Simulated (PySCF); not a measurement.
C5H10Ge.
Z-matrix (Å and degrees, PBE0-D3(BJ)/def2-SVP geometry), rows numbered from 1:
```
C 
C   1  1.3368
Ge  2  1.9363  1  123.45
C   3  1.9812  2  120.03  1   134.91
C   4  1.5477  3   88.18  2   132.94
C   5  1.5475  4  102.19  3   -21.71
H   1  1.0962  2  122.15  3  -179.89
H   1  1.0961  2  121.83  3     0.11
H   2  1.0976  1  118.70  3   179.81
H   3  1.5444  2  108.53  1    -0.60
H   4  1.1019  3  109.75  2    20.17
H   4  1.0990  3  120.91  2  -106.97
H   5  1.1038  4  114.60  3  -146.30
H   5  1.1025  4  109.41  3    94.20
H   6  1.1020  3  109.43  2   -20.69
H   6  1.0989  3  121.21  2   106.44
```

Computed at PBE0/pcSseg-1 (PySCF, non-relativistic), with Q(73Ge) = −0.196 b: Ge3, 73Ge (I = 9/2): χzz = 23.63 MHz, η = 0.758.

(1) Find the zero-field quadrupole resonance frequencies of 73Ge at Ge3.

Results:

(1) From the eigenvalues of H = χ/[4I(2I − 1)] × [3Iz² − I(I + 1) + η(Ix² − Iy²)], steps between neighbouring levels, labelled as for η = 0: ±1/2↔±3/2 2.959 MHz, ±3/2↔±5/2 2.065 MHz, ±5/2↔±7/2 2.622 MHz, ±7/2↔±9/2 3.749 MHz (germanium bonded to 3 C and H).

In a crystal, neighbours and librations shift these lines. The structure is a single PBE0-D3(BJ)/def2-SVP conformer in the gas phase; no vibrational or solvent corrections. The calculation is non-relativistic, for germanium too. These gradients aren't converged with respect to the basis.

The PBE0/pcSseg-1 NMR shielding run behind this (16 atoms in its input) took 22 s of wall time on one thread of Arm Neoverse V1, with a peak memory of 0.87 GiB. The host was shared with other jobs.
